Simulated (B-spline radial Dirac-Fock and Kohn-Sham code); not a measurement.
## Ionisation of each subshell: Db

System: the free dubnium atom in the configuration [Rn] 5f14 6d3 7s1 7p1 (not the ground configuration); nuclear rms radius 5.9599 fm (A = 268).

Method: Dirac-Fock energy differences between relaxed states, corrected for Breit and QED terms. Computed with a radial atomic solver. Electron correlation is not included. Energies are counted from the vacuum level. Subshells whose hole state is unreliable or did not converge are left out.

All terms are in eV, carry their sign (relaxation lowers the binding energy) and add up to the binding energy; ⟨r⟩ is the mean radius of the orbital in the initial state.

| subshell | −ε (Koopmans) | relaxation | Gaunt | retardation | QED | binding energy | ⟨r⟩ (bohr) |
| --- | --- | --- | --- | --- | --- | --- | --- |
| K | 162041.2 | -123.22 | -854.78 | 83.21 | -414.28 | 160732.1 | 0.011 |
| L1 | 32146.0 | -74.89 | -112.74 | 9.34 | -75.22 | 31892.5 | 0.045 |
| L2 | 31139.7 | -81.99 | -187.26 | 15.22 | -11.73 | 30873.9 | 0.036 |
| L3 | 23561.9 | -72.42 | -108.33 | 27.98 | -10.94 | 23398.2 | 0.048 |
| M1 | 8547.7 | -44.91 | -23.88 | 2.14 | -17.43 | 8463.6 | 0.119 |
| M2 | 8081.4 | -46.96 | -38.76 | 2.45 | -3.25 | 7994.9 | 0.111 |
| M3 | 6262.0 | -41.67 | -21.82 | 5.95 | -3.15 | 6201.3 | 0.133 |
| M4 | 5548.0 | -45.99 | -16.91 | 1.77 | 1.04 | 5487.9 | 0.114 |
| M5 | 5215.2 | -44.40 | -12.00 | 1.92 | 0.28 | 5161.0 | 0.120 |
| N1 | 2397.4 | -24.03 | -5.98 | 0.54 | -4.85 | 2363.1 | 0.257 |
| N2 | 2176.3 | -24.39 | -9.76 | 0.57 | -0.80 | 2142.0 | 0.253 |
| N3 | 1666.5 | -21.57 | -4.90 | 1.52 | -0.81 | 1640.7 | 0.293 |
| N4 | 1322.1 | -22.17 | -3.10 | 0.27 | 0.31 | 1297.4 | 0.285 |
| N5 | 1234.1 | -21.40 | -1.87 | 0.32 | 0.12 | 1211.2 | 0.297 |
| N6 | 781.1 | -22.82 | -0.28 | -0.12 | 0.34 | 758.2 | 0.277 |
| N7 | 756.2 | -22.41 | 0.29 | -0.10 | 0.25 | 734.3 | 0.283 |
| O1 | 595.5 | -12.01 | -1.47 | 0.12 | -1.33 | 580.9 | 0.520 |
| O2 | 499.6 | -11.68 | -2.36 | 0.11 | -0.18 | 485.5 | 0.533 |
| O3 | 363.2 | -9.91 | -1.03 | 0.37 | -0.19 | 352.5 | 0.613 |
| O4 | 221.5 | -9.10 | -0.45 | 0.03 | 0.10 | 212.1 | 0.663 |
| O5 | 201.1 | -8.62 | -0.17 | 0.05 | 0.05 | 192.4 | 0.690 |
| O6 | 37.84 | -6.58 | 0.16 | -0.04 | 0.07 | 31.44 | 0.879 |
| O7 | 34.26 | -6.33 | 0.24 | -0.04 | 0.05 | 28.19 | 0.905 |
| P2 | 66.88 | -3.81 | -0.38 | 0.01 | -0.03 | 62.68 | 1.227 |
| P3 | 41.89 | -2.79 | -0.11 | 0.05 | -0.02 | 39.02 | 1.488 |
| P4,5 | 8.11 | -1.28 | 0.01 | 0.00 | 0.01 | 6.86 | 2.457 |
| Q1 | 10.04 | -0.59 | -0.01 | 0.00 | -0.03 | 9.40 | 3.176 |
| Q2,3 | 3.77 | -0.09 | -0.01 | 0.00 | 0.00 | 3.67 | 5.554 |

For the deepest level, K (1s), the Breit terms make up -0.480 % of the binding energy, QED -0.258 % and orbital relaxation -0.077 %.
